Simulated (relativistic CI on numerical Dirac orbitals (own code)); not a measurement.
## Db LXXVIII: sensitivity of the levels to the model

Base calculation: Dirac-Coulomb-Breit CI, separate exchange-only KLI orbitals for each configuration, QED by a radiative potential, unscaled Slater integrals.

Configurations in the expansion (outside the closed core [Ne] 3s2): 3p6 3d10, 3p6 3d9 4s, 3p6 3d9 4p, 3p6 3d9 4d, 3p5 3d10 4s, 3p6 3d9 4f, 3p6 3d8 4s2, 3p5 3d10 4p, 3p6 3d8 4s 4p, 3p5 3d10 4d, 3p6 3d8 4s 4d, 3p6 3d9 5s, 3p6 3d8 4p2, 3p5 3d9 4s2, 3p5 3d10 4f, 3p6 3d9 5p. Levels of other configurations are missing.

Variants: (1) P86 correlation estimate; (2) Breit term removed; (3) configuration mixing switched off. Shifts of the energy above 3p6 3d10 1S_0, in eV, for the lowest level and the first level of each name with at least 55 % of one term (blank where a level changes its place among those of its configuration and J or its character, or is not in the variant):

| Level | Base | Δ(1) | Δ(2) | Δ(3) |
| --- | --- | --- | --- | --- |
| 3p6 3d10 1S_0 | 0.00 | 0.00 | 0.00 | 0.00 |
| 3p6 3d9 4s 3D_3 | 3535.01 | +1.58 | +3.11 | -0.09 |
| 3p6 3d9 4s 1D_2 | 3538.49 | +1.58 | +2.83 | -0.02 |
| 3p6 3d9 4s 3D_1 | 3887.07 | +1.58 | +8.25 | -0.16 |
| 3p6 3d9 4s 3D_2 | 3888.89 | +1.58 | +8.65 | -0.24 |
| 3p6 3d9 4p 3F°_2 | 4070.67 | +1.65 | +3.69 | -0.31 |
| 3p6 3d9 4p 3F°_4 | 4400.26 | +1.65 | +4.80 | -0.29 |
| 3p6 3d9 4p 1P°_1 | 4403.31 | +1.66 | +4.31 | +2.83 |
| 3p6 3d9 4p 3D°_3 | 4408.91 | +1.65 | +4.25 | -0.46 |
| 3p5 3d10 4s 3P°_2 | 4514.17 | +1.96 | +10.80 | -3.26 |
| 3p5 3d10 4s 1P°_1 | 4520.69 | +1.96 | +10.84 | -3.45 |
| 3p6 3d9 4p 3P°_0 | 4747.97 | +1.65 | +9.14 | -0.11 |
| 3p6 3d9 4d 1P_1 | 4779.44 | +1.81 | +8.05 | +0.11 |
| 3p6 3d9 4d 3G_5 | 4781.78 | +1.81 | +8.62 | -0.48 |
| 3p6 3d9 4d 3D_3 | 4789.01 | +1.81 | +7.59 | -0.36 |
| 3p6 3d9 4d 3F_4 | 4792.02 | +1.81 | +7.71 | -0.58 |
| 3p6 3d9 4d 3P_0 | 4836.83 | +1.81 | +6.40 | +0.46 |
| 3p6 3d9 4d 3G_3 | 5004.51 | +1.81 | +11.84 | -0.56 |
| 3p6 3d9 4d 3F_2 | 5014.92 | +1.81 | +10.95 | -0.69 |
| 3p6 3d9 4f 3P°_0 | 5027.23 | +1.14 | +6.52 | +0.02 |
| 3p6 3d9 4f 3P°_1 | 5033.67 | +1.14 | +7.73 | -0.16 |
| 3p6 3d9 4d 1S_0 | 5063.97 | +1.81 | +9.61 | +4.77 |

At this charge energies of transitions that change n are usually good to better than 1 %, and those within a shell (Δn = 0) to a few per cent.

Ionisation energy from the two ground configurations alone: base 10421.4 eV; P86 correlation estimate 10423.8 eV; Breit term removed 10433.5 eV. The NIST ASD value (theoretical) is 10420 eV.

LS names give the leading component of a level, which can be under half, so a name can repeat, a term be missing and a line seem to break the LS rules.

Timing: 4 timed runs behind this took 0.88 to 1.6 s of wall time each, on one thread (processor not recorded).
